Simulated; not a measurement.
`Cl[SiH](Cl)[GeH3]` + `BNC` → `CN[BH][GeH3]` + `Cl[SiH2]Cl`  (formal exchange of groups at a Ge–Si bond)

Isolated molecules relaxed with PBE0-D4/def2-TZVP; ΔE leaves out vibrations. CBS: MP2 limit from def2 TZ/QZ plus the TZ coupled-cluster correction, frozen cores. DFT in def2-TZVPP. B3LYP here is the variant with VWN-RPA as its local correlation; programs differ in this. For Ge outer-core shells are correlated without core-valence functions, which leaves a few kJ/mol of doubt a bond. Scalar relativity is left out up to krypton. One conformer a species, not always the lowest.

| level | ΔE (kJ/mol) | difference from CCSD(T)/CBS |
| --- | --- | --- |
| PBE-D4 | 25.0 | 6.3 |
| r2SCAN-D4 | 23.1 | 4.4 |
| B3LYP-D4 | 25.0 | 6.3 |
| ωB97X-V | 21.7 | 3.0 |
| ωB97M-V | 21.8 | 3.1 |
| B2PLYP | 21.6 | 2.9 |
| PBE | 24.0 | 5.3 |
| B3LYP | 23.1 | 4.4 |
| HF/def2-TZVPP | 22.3 | 3.6 |
| MP2/def2-TZVPP | 18.8 | 0.1 |
| SCS-MP2/def2-TZVPP | 18.3 | -0.4 |
| HF/def2-QZVPP | 22.7 | 4.0 |
| SCS-MP2/def2-QZVPP | 19.0 | 0.3 |
| HF/CBS(def2) | 22.7 | 4.0 |
| MP2/CBS(def2) | 20.0 | 1.3 |
| CCSD/CBS(def2) | 19.0 | 0.3 |
| CCSD(T)/CBS | 18.7 | 0 |

Largest T1 diagnostic among the species: 0.013.

In def2-TZVPP, CCSD(T) changes the Hartree–Fock value by −4.7 kJ/mol (the triples alone add −0.3 kJ/mol) and MP2 changes it by −3.5 kJ/mol.

CCSD(T)/CBS has its own doubt, a few kJ/mol and more with outer-core shells, so smaller differences from it don't rank the levels.

Wall-clock times of runs on species here (5 to 12 atoms): PBE-D4/def2-TZVPP single point (4 runs), 0.9 to 3.8 s each; B3LYP-D4/def2-TZVPP single point (4 runs), 1.1 to 7 s each; PBE0-D4/def2-TZVP relaxation (4 runs), 4.7 s to 2.6 min each; CCSD(T)/def2-TZVPP single point (4 runs), 7 s to 2.4 min each. They ran on 2 to 4 threads of various Arm Neoverse and Intel Xeon processors (where recorded). Some hosts were shared with other jobs. The program was a development build.
